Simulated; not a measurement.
The numbers below are computed, except where a source is named.
Pd2+, 44 electrons, occupied as [Kr] 4d8.

Code: a radial shooting solver on a logarithmic mesh with Libxc functionals. Model: scalar-relativistic Kohn-Sham, r2SCAN, spin-polarised, spherical densities, finite nucleus; open shells are filled with parallel spins first (spin-orbit coupling, left out, can overturn this in heavy ions); meta-GGA in the generalised Kohn-Sham scheme; Fermi nuclear charge, rms radius 4.5318 fm.

Energy parts (hartree):
total: -5045.42891
kinetic: 5233.51147
electron-nucleus: -12151.83138
Hartree: 2016.55459
exchange-correlation: -143.66358

Orbitals (lengths in bohr, moments of r in powers of bohr; <r^-3> diverges for s and p1/2; r(max) is where P^2 peaks):
[
 {"orbital": "1s down", "occ.": "1", "eigenvalue (hartree)": "-890.7889", "r(max)": "0.02066", "<r^4>": "4.893e-06", "<r^-3>": "-", "<r^2>": "0.001372"},
 {"orbital": "1s up", "occ.": "1", "eigenvalue (hartree)": "-890.7886", "r(max)": "0.02066", "<r^4>": "4.893e-06", "<r^-3>": "-", "<r^2>": "0.001372"},
 {"orbital": "2s up", "occ.": "1", "eigenvalue (hartree)": "-131.3684", "r(max)": "0.1167", "<r^4>": "0.0008753", "<r^-3>": "-", "<r^2>": "0.02255"},
 {"orbital": "2s down", "occ.": "1", "eigenvalue (hartree)": "-131.3492", "r(max)": "0.1167", "<r^4>": "0.0008751", "<r^-3>": "-", "<r^2>": "0.02254"},
 {"orbital": "2p up", "occ.": "3", "eigenvalue (hartree)": "-117.7701", "r(max)": "0.09342", "<r^4>": "0.0006286", "<r^-3>": "3504", "<r^2>": "0.01778"},
 {"orbital": "2p down", "occ.": "3", "eigenvalue (hartree)": "-117.7560", "r(max)": "0.09342", "<r^4>": "0.0006284", "<r^-3>": "3505", "<r^2>": "0.01777"},
 {"orbital": "3s up", "occ.": "1", "eigenvalue (hartree)": "-24.66113", "r(max)": "0.3412", "<r^4>": "0.04124", "<r^-3>": "-", "<r^2>": "0.1638"},
 {"orbital": "3s down", "occ.": "1", "eigenvalue (hartree)": "-24.65654", "r(max)": "0.3413", "<r^4>": "0.04122", "<r^-3>": "-", "<r^2>": "0.1638"},
 {"orbital": "3p up", "occ.": "3", "eigenvalue (hartree)": "-20.15549", "r(max)": "0.3346", "<r^4>": "0.04451", "<r^-3>": "620.6", "<r^2>": "0.1661"},
 {"orbital": "3p down", "occ.": "3", "eigenvalue (hartree)": "-20.14882", "r(max)": "0.3347", "<r^4>": "0.04447", "<r^-3>": "620.1", "<r^2>": "0.1661"},
 {"orbital": "3d up", "occ.": "5", "eigenvalue (hartree)": "-13.01992", "r(max)": "0.2829", "<r^4>": "0.04395", "<r^-3>": "84.06", "<r^2>": "0.1526"},
 {"orbital": "3d down", "occ.": "5", "eigenvalue (hartree)": "-13.00553", "r(max)": "0.2831", "<r^4>": "0.04387", "<r^-3>": "84.00", "<r^2>": "0.1526"},
 {"orbital": "4s up", "occ.": "1", "eigenvalue (hartree)": "-4.18315", "r(max)": "0.8533", "<r^4>": "1.545", "<r^-3>": "-", "<r^2>": "1.014"},
 {"orbital": "4s down", "occ.": "1", "eigenvalue (hartree)": "-4.11298", "r(max)": "0.8514", "<r^4>": "1.537", "<r^-3>": "-", "<r^2>": "1.011"},
 {"orbital": "4p up", "occ.": "3", "eigenvalue (hartree)": "-2.89052", "r(max)": "0.9104", "<r^4>": "2.365", "<r^-3>": "98.37", "<r^2>": "1.228"},
 {"orbital": "4p down", "occ.": "3", "eigenvalue (hartree)": "-2.81683", "r(max)": "0.9083", "<r^4>": "2.365", "<r^-3>": "99.07", "<r^2>": "1.226"},
 {"orbital": "4d up", "occ.": "5", "eigenvalue (hartree)": "-1.04197", "r(max)": "1.073", "<r^4>": "9.010", "<r^-3>": "8.216", "<r^2>": "2.198"},
 {"orbital": "4d down", "occ.": "3", "eigenvalue (hartree)": "-0.97018", "r(max)": "1.073", "<r^4>": "9.792", "<r^-3>": "8.133", "<r^2>": "2.265"},
 {"orbital": "5s up", "occ.": "0", "eigenvalue (hartree)": "-0.73113", "r(max)": "2.259", "<r^4>": "83.10", "<r^-3>": "-", "<r^2>": "7.432"},
 {"orbital": "5s down", "occ.": "0", "eigenvalue (hartree)": "-0.70024", "r(max)": "2.312", "<r^4>": "91.73", "<r^-3>": "-", "<r^2>": "7.803"},
 {"orbital": "5p up", "occ.": "0", "eigenvalue (hartree)": "-0.49327", "r(max)": "2.739", "<r^4>": "191.7", "<r^-3>": "9.396", "<r^2>": "11.18"},
 {"orbital": "5p down", "occ.": "0", "eigenvalue (hartree)": "-0.47658", "r(max)": "2.801", "<r^4>": "211.1", "<r^-3>": "8.479", "<r^2>": "11.74"}
]

The highest occupied level is 4d down at -26.400 eV. Summed over all electrons, <r^2> = 30.18 bohr^2, which gives a Langevin (diamagnetic) susceptibility term of -23.9 x 10^-6 cm^3/mol. The spin density at the nucleus is -1.904 e/bohr^3 (1s 0.000, 2s -1.110, 3s 0.934, 4s -1.729). For comparison, the ionisation energy in NIST's Atomic Spectra Database is 32.930 eV (semi-empirical). In exact Kohn-Sham theory the highest level is minus the ionisation energy, but local and semilocal functionals leave it too shallow, through self-interaction and a potential that decays too fast; potentials with the right tail come closer. Spin moment in Bohr magnetons: 2.

The calculation behind this took 0.26 s on one thread (processor not recorded).
